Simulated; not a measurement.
Results of a calculation; reference values are marked as such.
All-electron atom: Ir4+ in [Kr] 4d10 4f14 5s1.75 5p6 5d5 6s0.25 (fractional occupations, a model configuration).

Level of theory: Dirac Kohn-Sham, BP86, spin-unpolarised, spherical densities, point nucleus; open shells fill j = l - 1/2 first (a radial shooting solver on a logarithmic mesh with Libxc functionals).

Energy parts (eV):
total: -485875.24
kinetic: 553906.66
electron-nucleus: -1216062.51
Hartree: 185789.94
exchange-correlation: -9509.33

Orbitals (lengths in bohr, moments of r in powers of bohr; r(max) is where P^2 peaks; r(90%) holds 90 % of the orbital's charge):
orbital  occ.  eigenvalue (eV)      <r>  r(90%)      <r^2>   r(max)  small-component weight
1s1/2       2        -76080.10  0.01743  0.0318  0.0004193  0.01081                8.51e-02
2s1/2       2        -13339.18  0.07294   0.114   0.006357  0.06248                1.94e-02
2p1/2       2        -12778.94  0.06016   0.100   0.004516  0.04620                1.95e-02
2p3/2       4        -11150.52  0.06848   0.111   0.005709  0.05335                1.74e-02
3s1/2       2        -3157.413   0.1899   0.279    0.04137   0.1759                6.44e-03
3p1/2       2        -2906.643   0.1801   0.271    0.03782   0.1644                6.39e-03
3p3/2       4        -2550.094   0.1954   0.292    0.04431   0.1790                5.79e-03
3d3/2       4        -2131.831   0.1705   0.265    0.03412   0.1397                5.68e-03
3d5/2       6        -2054.805   0.1751   0.271    0.03589   0.1437                5.52e-03
4s1/2       2        -712.1767   0.4231   0.608     0.2023   0.3976                2.16e-03
4p1/2       2        -606.4013   0.4266   0.620     0.2073   0.3964                2.07e-03
4p3/2       4        -522.0603   0.4603   0.668     0.2410   0.4268                1.84e-03
4d3/2       4        -348.8103   0.4718   0.706     0.2577   0.4211                1.64e-03
4d5/2       6        -333.1561   0.4830   0.722     0.2699   0.4305                1.58e-03
5s1/2    1.75        -145.9219   0.9711    1.39      1.057   0.8892                5.28e-04
4f5/2       6        -112.8167   0.5297   0.859     0.3429   0.3925                1.20e-03
5p1/2       2        -112.3257    1.050    1.52      1.242   0.9429                4.51e-04
4f7/2       8        -109.6868   0.5372   0.871     0.3529   0.3972                1.17e-03
5p3/2       4         -98.2287    1.140    1.65      1.464    1.021                3.89e-04
5d3/2       4         -52.3828    1.450    2.16      2.408    1.227                2.39e-04
5d5/2       1         -50.7632    1.487    2.22      2.532    1.259                2.27e-04
6s1/2    0.25         -42.6363    2.241    3.17      5.586    2.073                1.17e-04
6p1/2       0         -34.0429    2.531    3.60      7.146    2.329                9.41e-05
6p3/2       0         -31.5802    2.704    3.84      8.153    2.499                8.51e-05

The highest occupied level is 6s1/2 at -42.636 eV. Summed over all electrons, <r^2> = 33.80 bohr^2, which gives a Langevin (diamagnetic) susceptibility term of -26.8 x 10^-6 cm^3/mol.

Cost: the run behind this took 0.18 s of wall time on one thread (processor not recorded).
